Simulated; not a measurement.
Consider the ligand exchange at the Si–N bond: `C/C=C/[SiH2]N` + HCl → `C/C=C\[SiH2]Cl` + NH₃.

Program: an electronic-structure code. Geometries: PBE0-D4/def2-TZVP. ΔE: electronic, gas phase. CBS: MP2 limit from def2 TZ/QZ plus the TZ coupled-cluster correction, frozen cores. This one scheme is used for every species. Double bonds are as drawn, so ΔE can hold a change between cis and trans. Functionals use def2-TZVPP. Each species was taken in one conformer, which may not be the lowest.

`C/C=C/[SiH2]N`:

```xyz
14

C    -0.100   -0.628    2.502
C    -0.433   -0.101    1.149
C     0.440    0.167    0.178
Si   -0.080    0.833   -1.469
N     0.482   -0.197   -2.727
H    -0.610   -1.580    2.685
H    -0.441    0.061    3.281
H     0.974   -0.781    2.620
H    -1.493    0.075    0.962
H     1.497   -0.017    0.373
H    -1.564    1.007   -1.388
H     0.520    2.164   -1.762
H     0.590    0.166   -3.660
H     0.217   -1.169   -2.745
```

HCl:

```xyz
2

Cl    0.332    0.200   -0.508
H    -0.332   -0.200    0.508
```

`C/C=C\[SiH2]Cl`:

Cartesian coordinates in Å:
```
C -0.937 1.111 0.773
C -1.006 0.402 -0.533
C -0.110 -0.462 -1.014
Si 1.460 -0.957 -0.170
Cl 1.085 -2.204 1.435
H -1.783 0.821 1.405
H -1.010 2.193 0.630
H -0.019 0.895 1.322
H -1.891 0.620 -1.130
H -0.316 -0.916 -1.981
H 2.205 0.204 0.376
H 2.322 -1.707 -1.113
```

NH₃:

Cartesian coordinates in Å:
```
N -0.017 0.050 0.277
H 0.910 -0.256 0.007
H -0.665 -0.671 -0.016
H -0.227 0.877 -0.268
```

```tsv
species	r2SCAN-D4 energy (Eh)
`C/C=C/[SiH2]N`	-463.93853
HCl	-460.78592
`C/C=C\[SiH2]Cl`	-868.19435
NH₃	-56.54866
```

(1) Work out ΔE.

Largest T1 diagnostic among the species: 0.010.

Answers

(1) ΔE = (-868.19435) + (-56.54866) − (-463.93853) − (-460.78592) = -0.01856 Eh = -11.6 kcal/mol. CCSD(T)/CBS gives -11.0 kcal/mol.

Leaving LDA and LC-ωPBE aside and taking each functional with its dispersion term where it has one, the values, not all of them listed here, spread over 2.1 kcal/mol, from revPBE-D4 to CAM-B3LYP-D4. LDA lies +1.5 kcal/mol from PBE without D4. At CCSD(T), def2-SVP lies +1.0 kcal/mol from the extrapolated value and def2-TZVPP +0.8 kcal/mol.

Wall times of runs on species here (2 to 14 atoms): revPBE-D4/def2-TZVPP single point (4 runs), 0.2 to 2.6 s each; PBE0-D4/def2-TZVPP single point (4 runs), 0.2 to 3.8 s each; LC-wPBE/def2-TZVPP single point (3 runs), 0.75 to 3.3 s each; B3LYP-D4/def2-TZVPP single point (4 runs), 0.25 to 6.5 s each; PBE0-D4/def2-TZVP relaxation (4 runs), 0.65 to 55 s each; CCSD(T)/def2-TZVPP single point (4 runs), 0.25 s to 5 min each. They ran on 2 to 4 threads of various AMD EPYC and Arm Neoverse processors (where recorded). Some hosts were shared, and the program was a development build.
